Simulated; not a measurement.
Values are calculated unless marked as measured or tabulated.
Ca3+, 17 electrons, occupied as [Ne] 3s2 3p5 (the NIST ground configuration). Code: a radial shooting solver on a logarithmic mesh with Libxc functionals. Model: scalar-relativistic Kohn-Sham, LDA (Slater exchange, Perdew-Wang correlation), spin-unpolarised, spherical densities, point nucleus.

Normalised radial functions P(r) = r R(r), r in bohr:

r,1s,3d
0.007075,1.0957,0.0000
0.00914,1.3545,0.0000
0.0119,1.6646,0.0001
0.01537,2.0011,0.0001
0.02002,2.3692,0.0003
0.02586,2.7182,0.0007
0.03367,3.0239,0.0014
0.04349,3.2095,0.0028
0.05664,3.2198,0.0056
0.07316,3.0037,0.0110
0.09526,2.5394,0.0214
0.1231,1.9145,0.0395
0.1602,1.2211,0.0716
0.207,0.6486,0.1222
0.2695,0.2604,0.2013
0.3482,0.0779,0.3087
0.4533,0.0146,0.4483
0.5856,0.0017,0.5968
0.7564,0.0001,0.7301
0.985,0.0000,0.8111
1.272,0.0000,0.8008
1.657,0.0000,0.6882
2.14,0.0000,0.5035
2.787,0.0000,0.2922
3.6,0.0000,0.1304
4.687,0.0000,0.0392
6.055,0.0000,0.0077
7.884,0.0000,0.0008

1s: eigenvalue -3974.7 eV, 0 radial nodes, <r> = 0.0770 bohr, 90 % of the charge inside 0.138 bohr. 3d (empty): eigenvalue -31.125 eV, 0 radial nodes, <r> = 1.44 bohr, 90 % of the charge inside 2.35 bohr.

Time and hardware: the calculation behind this took 0.09 s of wall time on one thread (processor not recorded).
